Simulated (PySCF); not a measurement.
Electrostatic solvation of a mixed set.

Level: PBE0/pcSseg-1 in PySCF, non-relativistic, each on one gas-phase PBE0-D3(BJ)/def2-SVP geometry that isn't relaxed in the solvent. The solvent is an IEF-PCM continuum (Bondi radii, 1.10 Å for H, scaled by 1.2). Only the electrostatic response of the medium enters.

Question: Order them by E(solvent) − E(gas) in water (ε = 78.36), most negative first (kJ/mol).
A. `[CH3:1][CH2:2][CH:3]1[O:4][CH2:5][O:6][CH2:7][O:8]1` with C1–C2–C3–O4 60°, C2–C3–O4–C5 176°, C3–O4–C5–O6 -57°, O4–C5–O6–C7 57°, C5–O6–C7–O8 -57°
B. `O=C([O-])[O-]` (carbonate ion)
C. `[CH3:1][CH:2]([CH3:3])/[C:4]([F:5])=[P:6]/[C:7]([F:8])([F:9])[F:10]` with C1–C2–C4–F5 60°
D. `[BH2:1][O:2][BH:3][NH:4][SiH3:5]` with H–B1–O2–B3 175° and -6°, B1–O2–B3–N4 99°, O2–B3–N4–Si5 177°
E. `[O:1]=[CH:2][c:3]1[cH:4][cH:5][c:6]([F:7])[cH:8][cH:9]1` with O1–C2–C3–C4 -1°

Answer: B (-1072.8), E (-25.2), A (-24.1), C (-13.6), D (-9.1).

| SMILES | charge | ΔE (kJ/mol) | polarisation term (kJ/mol) | HOMO shift (eV) | dipole gas (D) | dipole solvent (D) | atoms |
| --- | --- | --- | --- | --- | --- | --- | --- |
| O=C([O-])[O-] | -2 | -1072.8 | -1073.4 | -11.20 | – | – | 4 |
| O=Cc1ccc(F)cc1 | 0 | -25.2 | -29.8 | +0.11 | 2.31 | 3.16 | 14 |
| CCC1OCOCO1 | 0 | -24.1 | -27.9 | +0.02 | 1.79 | 2.57 | 18 |
| CC(C)/C(F)=P/C(F)(F)F | 0 | -13.6 | -15.5 | +0.11 | 3.69 | 4.55 | 17 |
| BOBN[SiH3] | 0 | -9.1 | -10.2 | +0.10 | 1.52 | 1.88 | 12 |

The ion comes first with 1072.8 kJ/mol, the neutral species gain 25.2 at most. The polarisation term is half the interaction of the solute with the induced surface charges. No dipole is given for ions, as it depends on the origin.

Cost: 10 timed runs behind this (PBE0/pcSseg-1 NMR shielding; inputs of 4 to 18 atoms) took 1.5 to 43 s of wall time each (median 15 s), on one thread of AMD EPYC 7R13 or Arm Neoverse V1 (where recorded). Some hosts were shared with other jobs.
